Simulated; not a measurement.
Reactions of CH7BClNSi (`N[SiH2]CBCl`).

Isolated molecules relaxed with PBE0-D4/def2-TZVP; ΔE leaves out vibrations. CCSD(T)/CBS is the MP2 limit (def2-TZVPP, def2-QZVPP) plus CCSD(T) − MP2 in def2-TZVPP, frozen cores. This one scheme is used for every species. Functionals use def2-TZVPP. B3LYP here is the variant with VWN-RPA as its local correlation; programs differ in this. Elements past krypton have def2 core potentials. For Br, Ge, Sb outer-core shells are correlated without core-valence functions, which leaves a few kJ/mol of doubt a bond. Scalar relativity is left out up to krypton. One conformer a species, not always the lowest. Close contacts that the SMILES don't draw, and that count in the energies: Cl···Al 2.55 Å in `[CH3][Al]([CH3])[O]BCl`.

```csv
reaction,CCSD(T)/CBS(def2) (kJ/mol)
`N[SiH2]CBCl` + stibine → `Cl[BH][SbH2]` + `C[SiH2]N`,18
`N[SiH2]CBCl` + `[OH][GeH3]` → `ClBC[O][GeH3]` + `N[SiH3]`,127
`N[SiH2]CBCl` + `OCO` → `N[SiH2]OCO` + `CBCl`,-87
`N[SiH2]CBCl` + H₂S → `N[SiH2]CBS` + HCl,?
`N[SiH2]CBCl` + `N[SiH3]` → `N[SiH2]C[SiH2]N` + `BCl`,12
`N[SiH2]CBCl` + HCl → `ClBCCl` + `N[SiH3]`,96
`N[SiH2]CBCl` + HBr → `ClBBr` + `C[SiH2]N`,-53
`N[SiH2]CBCl` + `CCN` → `NCC[SiH2]N` + `CBCl`,23
`N[SiH2]CBCl` + `N=C=O` → `O=C=NBCl` + `C[SiH2]N`,?
`N[SiH2]CBCl` + `[CH3][Al]([CH3])[OH]` → `[CH3][Al]([CH3])[O]BCl` + `C[SiH2]N`,?
```

Task: Fill in the missing values. (Best estimate.)

Result: Computed: `N[SiH2]CBCl` + H₂S → `N[SiH2]CBS` + HCl: +2.3 kJ/mol; `N[SiH2]CBCl` + `N=C=O` → `O=C=NBCl` + `C[SiH2]N`: -79.1 kJ/mol; `N[SiH2]CBCl` + `[CH3][Al]([CH3])[OH]` → `[CH3][Al]([CH3])[O]BCl` + `C[SiH2]N`: -137.4 kJ/mol.

Largest T1 diagnostic: 0.018, for `N=C=O`.

Wall-clock times of runs on species here (2 to 15 atoms): PBE0-D4/def2-TZVPP single point (24 runs), 0.2 to 6.5 s each on 2 to 4 threads, plus one NVIDIA H100 GPU for 2 of the runs; PBE0-D4/def2-TZVP vibrational analysis (16 runs), 1.5 s to 4.7 min each on 2 to 4 threads. They ran on various AMD EPYC, Arm Neoverse and Intel Xeon processors (where recorded). Some hosts and some GPUs were shared, and the program was a development build.
